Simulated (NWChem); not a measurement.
```json
[
 {"": "A", "SMILES": "CB(O)Cl", "formula": "CH4BClO", "geometry optimised at": "PBE0/def2-SVP"},
 {"": "B", "SMILES": "OB(I)C", "formula": "CH4BIO", "geometry optimised at": "PBE0/def2-SVP"},
 {"": "C", "SMILES": "CB(O)Br", "formula": "CH4BBrO", "geometry optimised at": "PBE0/def2-SVP"},
 {"": "D", "SMILES": "CBO", "formula": "CH5BO", "geometry optimised at": "PBE0/def2-SVP"}
]
```

Rank by static isotropic polarisability, lowest first, as NWChem gives it at CAM-B3LYP/def2-SVPD; def2 core potentials past Kr. Flexible species stand in one conformer each, which need not be the lowest.

D (33.1 bohr³), A (45.0 bohr³), C (52.6 bohr³), B (66.2 bohr³)
